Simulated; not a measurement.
Input (r2SCAN/def2-TZVPD):

Input:
```yaml
crystal:
  periodic: [false, false, false]
  atoms:
    - {symbol: N, position_ang: [-0.00000000, -0.00000000, -1.05712003]}
    - {symbol: P, position_ang: [0.00000000, 0.00000000, 0.49332268]}
basis:
  gaussian:
    orbitals: def2-TZVPD
hamiltonian:
  xc: {name: r2SCAN}
total_charge: -1
magnetization: {spin_polarized: true, initial_magnetization: 1}
output: {forces: true}
```

End of the output:

```
integrals: 0.01 GiB planned
454 factors; their error is unknown
mean field: 0.20 GiB planned
mean field evaluation 1: about -10776.6004 eV, gradient 8.8e0 eV
mean field evaluation 2: about -10772.6079 eV, gradient 2.9e1 eV
mean field evaluation 4: about -10776.9874 eV, gradient 8.0e-1 eV
mean field evaluation 8: about -10776.9842 eV, gradient 3.7e-2 eV
mean field evaluation 16: about -10776.9843 eV, gradient 1.4e-4 eV
mean field evaluation 32: about -10776.6885 eV, gradient 2.1e0 eV
mean field -10776.98426909 eV, -396.0468669869 hartree, gradient 2.8e-5 eV, S^2 0.759733; 3 other end points of the search recorded, 0 dependent functions left out
the calculation of the forces begins
reference -10776.98428007 eV, -396.0468673903 hartree; 12, 11 occupied and 68, 69 virtual orbitals, 454 factors
Total energy: -10776.98428007 eV, -396.0468673903 hartree
Atom 0 at    -0.000000    -0.000000    -1.057120 Å, force    -0.000000     0.000000     0.186276 eV/Å
Atom 1 at     0.000000     0.000000     0.493323 Å, force     0.000000    -0.000000    -0.186276 eV/Å
Dipole moment:     0.000000    -0.000000     0.294033 e Å
```
